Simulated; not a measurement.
Polarisability of neutral neptunium, [Rn] 5f4 6d1 7s2, at imaginary frequency. Method: non-relativistic Kohn-Sham, LDA (Slater exchange, Perdew-Wang correlation), spin-unpolarised, spherical densities, point nucleus; relativity is left out, which matters for an element this heavy; computed with a radial shooting solver on a logarithmic mesh with Libxc functionals. Response by self-consistent Sternheimer equations with the Hartree and adiabatic LDA kernel.

w (hartree)  alpha1(iw) (bohr^3)
0.00266                    212.7
0.0143                     209.1
0.0360                     191.0
0.0697                     150.3
0.118                      100.4
0.186                      61.19
0.280                      36.87
0.413                      22.80
0.605                      14.44
0.892                      9.071
1.35                       5.415
2.12                       2.949
3.59                       1.397
6.94                      0.5122
17.5                      0.1145

Static values: alpha1 = 212.8 bohr^3 (31.54 angstrom^3; uncoupled 446.5). The dipole shielding factor is 0.999, as the force sum rule N/Z = 1.000 demands. Recommended static value: 151 bohr^3 (Schwerdtfeger and Nagle, 2023 table).

Beside tabulated values, note that spin-unpolarised runs miss the spin-polarisation part of the exchange energy of open shells.

The run behind this took 1.2 s of wall time on one thread (processor not recorded).
